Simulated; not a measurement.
The numbers below are computed, except where a source is named.
Cr17+, configuration [He] 2s2 2p3.

Code: a radial shooting solver on a logarithmic mesh with Libxc functionals. Model: Dirac Kohn-Sham, OLYP, spin-unpolarised, spherical densities, finite nucleus; open shells are shared between the two j in proportion to 2j + 1; Fermi nuclear charge, rms radius 3.6452 fm.

Energy parts (eV):
total: -22906.395
kinetic: 23227.019
electron-nucleus: -48738.389
Hartree: 3369.033
exchange-correlation: -764.058

Orbitals (lengths in bohr, moments of r in powers of bohr):
orbital  occ.  eigenvalue (eV)  <1/r>     <r^2>
1s1/2       2        -6681.188  23.94  0.005387
2s1/2       2        -1329.667  5.422   0.08879
2p1/2       1        -1252.446  5.355   0.06859
2p3/2       2        -1242.172  5.277   0.06987
3s1/2       0        -539.2421  2.162    0.5162
3p1/2       0        -513.6238  2.123    0.4883
3p3/2       0        -511.1931  2.104    0.4933

The highest occupied level is 2p3/2 at -1242.2 eV. For comparison, the ionisation energy in NIST's Atomic Spectra Database is 1295 eV (semi-empirical). In exact Kohn-Sham theory the highest level is minus the ionisation energy, but local and semilocal functionals leave it too shallow, through self-interaction and a potential that decays too fast; potentials with the right tail come closer. Summed over all electrons, <r^2> = 0.3967 bohr^2, which gives a Langevin (diamagnetic) susceptibility term of -0.314 x 10^-6 cm^3/mol.

Beside tabulated values, note that spin-unpolarised runs miss the spin-polarisation part of the exchange energy of open shells.

Run time: the calculation behind this needed 0.04 s (wall time) on one thread (processor not recorded).
